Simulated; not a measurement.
Reactions of `CB1O[SiH]1[GeH3]`.

Gas-phase electronic energies from the program, PBE0-D4/def2-TZVP geometries. CCSD(T)/CBS adds triple-zeta CCSD(T) − MP2 to the extrapolated MP2 energy (def2 sets, frozen cores). This one scheme is used for every species. Double bonds are as drawn, so ΔE can hold a change between cis and trans. Functionals use def2-TZVPP. def2 core potentials past Kr. For Ga, Ge, Te outer-core shells are correlated without core-valence functions, which leaves a few kJ/mol of doubt a bond. Scalar relativity is left out up to krypton. One conformer a species, not always the lowest. Close contacts that the SMILES don't draw, and that count in the energies: S···Ga 2.84 Å in `[CH3][GaH][SiH2]S`.

```
                                                                            reaction  HF/CBS(def2) (kJ/mol)  CCSD/CBS(def2) (kJ/mol)  ωB97X-V (kJ/mol)  CCSD(T)/CBS(def2) (kJ/mol)
                  `CB1O[SiH]1[GeH3]` + `N/C=C\F` → `F/C=[CH]/[GeH3]` + `CB1O[SiH]1N`                   -106                      -97               -90                         -95
                   `CB1O[SiH]1[GeH3]` + `C[SiH2]N` → `C[SiH2][GeH3]` + `CB1O[SiH]1N`                    -19                      -19               -20                         -18
`CB1O[SiH]1[GeH3]` + `[OH][Al]([OH])[SH]` → `C[O][Al]([OH])[SH]` + `[GeH3][SiH]1BO1`                    105                      121               115                         122
      `CB1O[SiH]1[GeH3]` + `S[SiH2][GaH2]` → `[CH3][GaH][SiH2]S` + `[GeH3][SiH]1BO1`                     50                       26                31                          22
 `CB1O[SiH]1[GeH3]` + `[NH2][GeH]([F])[Cl]` → `[F][GeH]([Cl])[GeH3]` + `CB1O[SiH]1N`                    -61                      -56               -55                         -54
                  `CB1O[SiH]1[GeH3]` + `OC[TeH]` → `[GeH3][O]C[TeH]` + `CB1O[SiH2]1`                    -21                        1                -1                           3
                `CB1O[SiH]1[GeH3]` + `O[SiH2]O` → `O[SiH2][O][GeH3]` + `CB1O[SiH2]1`                    -45                      -17               -19                         -14
                `CB1O[SiH]1[GeH3]` + `C[SiH2]O` → `C[SiH2][O][GeH3]` + `CB1O[SiH2]1`                    -47                      -19               -21                         -16
                          `CB1O[SiH]1[GeH3]` + `CBS` → `CB[S][GeH3]` + `CB1O[SiH2]1`                    -33                      -21               -21                         -20
                    `CB1O[SiH]1[GeH3]` + `C1=CN1` → `[GeH3][N]1C=C1` + `CB1O[SiH2]1`                     27                       36                36                          36
```

Largest T1 diagnostic: 0.015, for `[GeH3][SiH]1BO1`.

Wall times of runs on species here (6 to 12 atoms): PBE0-D4/def2-TZVPP single point (24 runs), 0.85 to 7 s each on 2 to 4 threads; wB97X-V/def2-TZVPP single point (24 runs), 2.4 to 14 s each on 2 to 4 threads; PBE0-D4/def2-TZVP relaxation (24 runs), 6 s to 1.7 min each on 2 to 4 threads; CCSD(T)/def2-TZVPP single point (24 runs), 4.9 s to 5.1 min each on 2 to 4 threads, plus one NVIDIA H100 GPU for one of the runs; PBE0-D4/def2-TZVP vibrational analysis (17 runs), 23 s to 4.4 min each on 2 to 4 threads. They ran on various AMD EPYC, Arm Neoverse and Intel Xeon processors (where recorded). Some hosts and some GPUs were shared, so the times are rough. The program was a development build.
